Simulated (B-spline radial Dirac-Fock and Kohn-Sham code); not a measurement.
# Diagram lines of Cf⁴⁶⁺

System: californium as Cf⁴⁶⁺, [Kr] 4d10 4f6.

Input file task.json (cfg lists n, l and occupation; rrms is the nuclear radius in fm):

```json
{"items": [{
  "Z": 98,
  "q": 46,
  "cfg": [[1, 0, 2], [2, 0, 2], [2, 1, 6], [3, 0, 2], [3, 1, 6], [3, 2, 10], [4, 0, 2], [4, 1, 6], [4, 2, 10], [4, 3, 6]],
  "A": 251,
  "rrms": 5.8435,
  "do": ["binding"]
}]}
```

Launch: `python xray_run.py task.json out`

Method: multi-electron Dirac-Fock with separately optimised hole states, Breit and Lamb-shift corrections added in first order. Computed with a radial atomic solver. A line energy is the difference of two single-hole energies; the list is a selection of electric-dipole transitions between resolved j subshells. The model has no electron correlation.

```
        line  energy (keV)  wavelength (Å)
 Kβ2' (K-N3)       133.899        0.092596
Kβ2'' (K-N2)       133.525        0.092854
  Kβ1 (K-M3)       129.875        0.095464
  Kβ3 (K-M2)       128.632        0.096387
  Kα1 (K-L3)       115.044         0.10777
  Kα2 (K-L2)       109.839         0.11288
 Lγ3 (L1-N3)        24.969         0.49656
 Lγ2 (L1-N2)        24.596         0.50409
 Lγ1 (L2-N4)        24.355         0.50907
 Lγ5 (L2-N1)        23.497         0.52765
 Lβ3 (L1-M3)        20.945         0.59194
 Lβ1 (L2-M4)        20.663         0.60004
```
